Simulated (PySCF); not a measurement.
## Calculated NMR data

Rapidly exchanging positions averaged, no solvent model, non-relativistic Hamiltonian, single conformer. GIAO PBE0/pcSseg-1 shieldings; structure optimised with GFN2-xTB; PySCF 2.14.

Chemical shifts δ = σref − σ; 1H (σref 31.72), 13C (σref 186.93) vs TMS, all at this level. Splittings of carbon signals by F and P are missing where no couplings were computed. Where no couplings were computed, multiplicities follow the n + 1 count of equivalent neighbours, and m marks all less simple cases (inequivalent or close neighbours, rings, F or P nearby). Shifts are as computed. Against solution values, carbons near 30 ppm lie about +3 ppm off and those near 130 ppm about +5 ppm. Of 1211 compounds with measured shifts, 218 miss one by over three times the rms of a fit or turn the order of signals round; such compounds aren't used in these exercises.

Compound 1 (C7H4FN). 1H NMR (600 MHz, computed): δ 7.95 (m, 1H), 7.84 (m, 1H), 7.50 (m, 1H), 7.49 (m, 1H). 13C{1H} NMR (computed): δ 175.0 (C), 142.0 (CH), 139.8 (CH), 129.6 (CH), 122.8 (CH), 119.5 (C), 106.7 (C). Structure: SMILES N#Cc1ccccc1F.

Compound 2 (C7H10Si). 1H NMR (600 MHz, computed): δ 6.58 (m, 1H), 6.47 (m, 1H), 6.28 (m, 1H), 5.07 (m, 1H), 2.65 (m, 1H), 2.64 (m, 1H), 2.24 (m, 1H), 1.69 (d, 1H), 1.45 (m, 1H), 1.43 (m, 1H). 13C{1H} NMR (computed): δ 144.5, 144.0, 91.8, 75.5, 29.6, 20.9, 12.5. Structure: SMILES C1C[C@@H](C#C)[Si@@H]1C=C.

Run times: of two timed runs behind this (PBE0/pcSseg-1 NMR shielding; inputs of 13 to 18 atoms), the shorter needed 30 s of wall time and the longer 37 s, on one thread of Arm Neoverse V1 (where recorded). Some hosts were shared with other jobs.
